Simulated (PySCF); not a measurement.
An excited-state job on `CB(C)BP[SiH3]`.

Computed with TDDFT wB97X-D/def2-SVPD, vertical, gas phase, core orbitals frozen in the response (PySCF 2.14.0, density-fitted response routines). Geometry: GFN2-xTB. A driver script takes a list of jobs; this job's settings line and coordinates (Å) are shown.

Input:
```
{"job": {"kind": "uv", "xc": "wB97X-D", "basis": "def2-SVPD", "nstates": 8, "ntriplets": 3}, "charge": 0, "multiplicity": 1}
C     -2.297586     1.170100     0.497426
B     -1.154381     0.240514    -0.091129
C     -1.507184    -1.306591    -0.198489
B      0.326306     0.795059    -0.498413
P      1.636927     1.083106     0.796572
Si     3.164408    -0.399269     0.151090
H     -3.288842     0.880795     0.152857
H     -2.306186     1.049587     1.581834
H     -2.165247     2.231404     0.299451
H     -0.660488    -1.962187     0.000548
H     -1.814701    -1.511519    -1.224921
H     -2.330565    -1.612969     0.443780
H      0.693531     1.080442    -1.580362
H      1.125284     0.383437     1.882804
H      2.637509    -1.700788    -0.280129
H      4.039002    -0.615486     1.304287
H      3.895216     0.206395    -0.960597
```

Output:
```
coarse grid: 14416 points
cycle   1  E = -762.9042053352  dE =  3.151e-01  |g| = 3.183e-01  |ddm| = 5.418e+00
cycle   2  E = -762.9281339331  dE = -2.393e-02  |g| = 2.043e-01  |ddm| = 9.679e-01
cycle   3  E = -762.9395333287  dE = -1.140e-02  |g| = 2.828e-02  |ddm| = 4.268e-01
cycle   4  E = -762.9399237038  dE = -3.904e-04  |g| = 7.581e-03  |ddm| = 1.499e-01
cycle   5  E = -762.9399488749  dE = -2.517e-05  |g| = 2.006e-03  |ddm| = 2.979e-02
cycle   6  E = -762.9399517278  dE = -2.853e-06  |g| = 5.273e-04  |ddm| = 1.313e-02
final grid: 127776 points
cycle   7  E = -763.0351695422  dE = -9.361e-05  |g| = 3.625e-03  |ddm| = 1.273e-01
cycle   8  E = -763.0351736439  dE = -4.102e-06  |g| = 2.261e-03  |ddm| = 1.957e-02
cycle   9  E = -763.0351750863  dE = -1.442e-06  |g| = 4.657e-04  |ddm| = 5.489e-03
cycle  10  E = -763.0351752696  dE = -1.833e-07  |g| = 1.301e-04  |ddm| = 3.014e-03
cycle  11  E = -763.0351752900  dE = -2.040e-08  |g| = 6.154e-05  |ddm| = 7.837e-04
cycle  12  E = -763.0351752949  dE = -4.822e-09  |g| = 1.613e-05  |ddm| = 4.037e-04
cycle  13  E = -763.0351752953  dE = -4.441e-10  |g| = 4.820e-06  |ddm| = 9.125e-05
converged SCF energy = -763.0351752953

Static polarisability (au): isotropic 109.785, principal 90.723 103.161 135.471

Singlet excitations
state   eV       nm        f      main configurations
  1   4.4592    278.0   0.01617   H->L 0.87, H-1->L 0.08
  2   5.3227    232.9   0.00026   H->L+1 0.52, H-1->L 0.27, H-1->L+1 0.13
  3   5.6048    221.2   0.14314   H-1->L 0.53, H->L+1 0.18
  4   6.0763    204.0   0.03661   H-3->L 0.56, H-2->L 0.21
  5   6.2657    197.9   0.02916   H-1->L+1 0.48, H-2->L+1 0.18, H->L+1 0.15
  6   6.5606    189.0   0.03207   H-2->L+1 0.36, H->L+2 0.34
  7   6.7211    184.5   0.03455   H->L+3 0.45, H-2->L+1 0.14, H->L+2 0.09
  8   6.8403    181.3   0.07053   H->L+2 0.20, H->L+3 0.17, H->L+6 0.15

Triplet excitations (Tamm-Dancoff, eV): 3.7672 4.7216 4.8233
```

The SCF starts on a coarse grid where the log names one; the energy can jump when the final grid takes over, and dE then counts from the start density on the new grid. H and L stand for HOMO and LUMO; the number after each pair is its weight.

Problem. Give S1 in cm⁻¹ and kJ/mol.

Solution. 4.4592 eV × 8065.54 = 35966 cm⁻¹; × 96.485 = 430.2 kJ/mol.

Problem. Which computed singlet has the largest oscillator strength, and what do all of them sum to?

Solution. State 3 at 5.60 eV (221 nm), f = 0.143; the 8 states sum to 0.362.

Main results: HOMO -8.94 eV, LUMO 0.25 eV; lowest singlet 4.46 eV; lowest triplet 3.77 eV (Tamm–Dancoff); mean polarisability 109.8 au.

Problem. How long does this job take on one thread of an Arm Neoverse V2, on a shared host?

Solution. About 43 s.

One conformer stands for the species.
Labels such as C1 count atoms from 1, the log's own numbers from 0.

The pairwise dispersion term of wB97X-D wasn't added to the energies; at a given geometry it leaves orbitals and properties as they are.
